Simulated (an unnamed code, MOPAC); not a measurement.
drum (HSn)5(allylSn)O6(HCO2)6, neutral singlet in the gas phase. In the def2 sets core potentials replace the inner electrons of Sn.

Cartesian coordinates (Å):
```xyz
49

Sn     2.1251    -0.0166     0.3918
O      0.8548     1.6924     0.1737
Sn    -1.2071     2.0020     0.6016
O     -2.0841     0.0652     0.5162
Sn    -1.2752    -1.8840     0.8011
O      0.7944    -1.6897     0.3493
O      1.6280    -0.1134    -1.6820
Sn     0.8180     1.8389    -1.9609
O     -1.2515     1.6362    -1.5069
Sn    -2.5708    -0.0337    -1.5682
O     -1.3103    -1.7333    -1.3341
Sn     0.7499    -2.0547    -1.7601
O      3.8000     1.3546    -0.1497
O      2.9093     2.5623    -1.8732
C      3.8275     2.2213    -1.0714
H      4.7999     2.7639    -1.1969
O      0.5025     4.0168    -1.7290
O     -0.8211     4.1369     0.1307
C     -0.1536     4.6199    -0.8296
H     -0.1406     5.7383    -0.8942
O     -3.2753     2.7793     0.4149
O     -4.1893     1.4239    -1.1825
C     -4.1956     2.3857    -0.3591
H     -5.1507     2.9689    -0.3089
O     -4.2400    -1.3835    -1.0390
O     -3.3721    -2.6014     0.6893
C     -4.2792    -2.2556    -0.1215
H     -5.2548    -2.7957    -0.0144
O     -0.9686    -4.0696     0.5472
O      0.3612    -4.1846    -1.3082
C     -0.3170    -4.6704    -0.3552
H     -0.3416    -5.7895    -0.3059
O      2.8159    -2.8351    -1.5903
O      3.7537    -1.4869    -0.0004
C      3.7473    -2.4457    -0.8266
H      4.6990    -3.0336    -0.8926
H     -1.1798     2.2997     2.2913
H     -1.2558    -2.0059     2.5108
H      0.7737     1.9278    -3.6760
H     -2.9221    -0.1134    -3.2482
H      0.7018    -2.3178    -3.4571
C      2.5505     0.0710     2.5306
C      1.3700     0.6022     3.2529
C      0.4859    -0.1374     3.9569
H      3.4433     0.7231     2.5860
H      2.8134    -0.9689     2.8026
H      1.2004     1.6907     3.1690
H      0.6139    -1.2259     4.0771
H     -0.3833     0.3253     4.4488
```
Charge 0, spin multiplicity 1.

All levels are single points at this geometry (PBE-D3(BJ)/def2-SVP); Pople sets use spherical d functions. Orbital energies aren't observables, and empty levels follow the basis.

```tsv
level	HOMO (eV)	LUMO (eV)	gap (eV)	dipole (D)	vertical IE, Delta-SCF (eV)
CAM-B3LYP-D3(BJ)/def2-SVP in the unnamed code	-8.28	-0.74	7.54	1.09	–
PBE-D3(BJ)/def2-SVP in the unnamed code	-6.01	-2.54	3.46	1.20	–
PBE0-D3(BJ)/def2-SVP in the unnamed code	-7.09	-1.77	5.32	1.12	–
AM1 in MOPAC	-7.93	0.29	8.22	1.05	–
PM3 in MOPAC	-9.36	-1.70	7.66	0.98	–
PM7 in MOPAC	-7.98	1.30	9.29	1.53	–
```

The unnamed code is a first-principles code.
